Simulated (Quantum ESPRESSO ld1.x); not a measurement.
Values are calculated unless marked as measured or tabulated.
The actinium ion Ac85+, 4 electrons, occupied as [He] 2s1 6f1 (not the ground configuration).

Code: ld1.x of Quantum ESPRESSO 7.5. Model: Dirac Kohn-Sham, LDA (Slater exchange, Perdew-Zunger correlation), spin-unpolarised, spherical densities, point nucleus; open shells fill j = l - 1/2 first.

Energy parts (hartree):
part                     energy
total                 -10142.54
kinetic                13374.30
electron-nucleus      -23645.08
Hartree                  197.30
exchange-correlation     -69.06

Orbitals (lengths in bohr, moments of r in powers of bohr; <r^-3> diverges for s and p1/2; r(90%) holds 90 % of the orbital's charge):
orbital,occ.,eigenvalue (hartree),r(90%),<r^-3>,<1/r>
1s1/2,2,-4379.16,0.0263,-,116.3
2s1/2,1,-1106.29,0.0897,-,30.53
6f5/2,1,-103.518,0.768,82.16,2.459
6f7/2,0,-102.926,0.772,75.68,2.432

The highest occupied level is 6f5/2 at -2816.9 eV. The density falls to 0.001 e/bohr^3 at r = 1.09 bohr. Summed over all electrons, <r^2> = 0.3452 bohr^2, which gives a Langevin (diamagnetic) susceptibility term of -0.273 x 10^-6 cm^3/mol.

Timing: the calculation behind this took 0.61 s on one thread (processor not recorded).
